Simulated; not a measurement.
Results of a calculation; reference values are marked as such.
Nd3+, configuration [Xe] 4f3. Level of theory: Dirac Kohn-Sham, PBE, spin-unpolarised, spherical densities, finite nucleus; open shells are shared between the two j in proportion to 2j + 1; Fermi nuclear charge, rms radius 4.9123 fm (a radial shooting solver on a logarithmic mesh with Libxc functionals).

Unscreened Slater integrals over Kohn-Sham orbitals (cm^-1). Large and small components are both included.

\begin{tabular}{lr}
integral & value \\ \hline
F0(4f7/2,4f7/2) & 208710 \\
F2(4f7/2,4f7/2) & 97726 \\
F4(4f7/2,4f7/2) & 61003 \\
F6(4f7/2,4f7/2) & 43797 \\
F0(4f7/2,4f5/2) & 209720 \\
F2(4f7/2,4f5/2) & 98224 \\
F4(4f7/2,4f5/2) & 61321 \\
G2(4f7/2,4f5/2) & 98061 \\
G4(4f7/2,4f5/2) & 61224 \\
G6(4f7/2,4f5/2) & 43959 \\
F0(4f7/2,5p3/2) & 139780 \\
F2(4f7/2,5p3/2) & 50974 \\
G2(4f7/2,5p3/2) & 28261 \\
G4(4f7/2,5p3/2) & 21632 \\
F0(4f7/2,5p1/2) & 145000 \\
G4(4f7/2,5p1/2) & 23996 \\
F0(4f5/2,4f5/2) & 210730 \\
F2(4f5/2,4f5/2) & 98734 \\
F4(4f5/2,4f5/2) & 61647 \\
F0(4f5/2,5p3/2) & 140060 \\
F2(4f5/2,5p3/2) & 50728 \\
G2(4f5/2,5p3/2) & 27833 \\
G4(4f5/2,5p3/2) & 21354 \\
F0(4f5/2,5p1/2) & 145320 \\
G2(4f5/2,5p1/2) & 31235 \\
F0(5p3/2,5p3/2) & 118330 \\
F2(5p3/2,5p3/2) & 64148 \\
F0(5p3/2,5p1/2) & 121000 \\
G2(5p3/2,5p1/2) & 65096 \\
F0(5p1/2,5p1/2) & 123940 \\
\end{tabular}

Cost: the calculation behind this needed 0.18 s of wall time on one thread (processor not recorded).
